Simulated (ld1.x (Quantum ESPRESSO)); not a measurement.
# LDA (PZ) ultrasoft dataset for molybdenum (Mo), scalar-relativistic all-electron reference.

* Element: Mo (Z = 42)
* Generator: ld1.x (Quantum ESPRESSO) 7.5
* Type: ultrasoft
* Functional: LDA (PZ)
* Relativity: scalar-relativistic
* Frozen core: [Kr]
* Valence charge: 6
* Reference configuration: 4d4.5 5s0 5p0 (charge +1.5)
* Partial waves: 5s (bound, empty): rcut 1.95, rcutus 2.30 bohr; 5s channel at -0.65 Ry: rcut 1.95, rcutus 2.30 bohr; 5p (bound, empty): rcut 2.00, rcutus 2.80 bohr; 5p channel at -0.3 Ry: rcut 2.00, rcutus 2.80 bohr; 4d (bound): rcut 2.15, rcutus 2.40 bohr; 4d channel at 0.65 Ry: rcut 2.15, rcutus 2.40 bohr
* Local potential: all-electron potential smoothed inside 1.80 bohr (lloc = -1)
* Core correction: none
* Augmentation charge: PSQ, inside the norm-conserving radii

What the tests gave:

| Property | Result |
| --- | --- |
| Ghost test | ghost state, extra bound levels that the all-electron valence spectrum of the same l lacks: p at -28.7 eV (s, d not tested); a true bound ghost makes a file unfit for plane-wave use (spherical-Bessel basis up to 400 Ry, 20 bohr box) |
| Configuration tests | test run stopped at test 4 of 9 (negative rho), 1 before it not solved; not counted: 4d5 5s1 5p0 (solver errors, printed error -1.5 eV) |
| Lowest eigenvalue of the overlap operator | -0.67 (d channel); it is negative, so in a basis up to 400 Ry S is not positive definite and the file is unfit for use |
| Density cutoff estimated by the generator | 103 Ry |

Note: ghost state, extra bound levels that the all-electron valence spectrum of the same l lacks: p at -28.7 eV (s, d not tested). A true bound ghost makes a file unfit for plane-wave use. Its overlap operator is not positive definite in a basis up to 400 Ry (lowest eigenvalue s -0.07, d -0.67), so the file is unfit for use: the generalised eigenproblem breaks down once the basis is large enough, and its test numbers describe a broken file.

Generation and tests took about 1.8 s on one core of a shared server CPU.
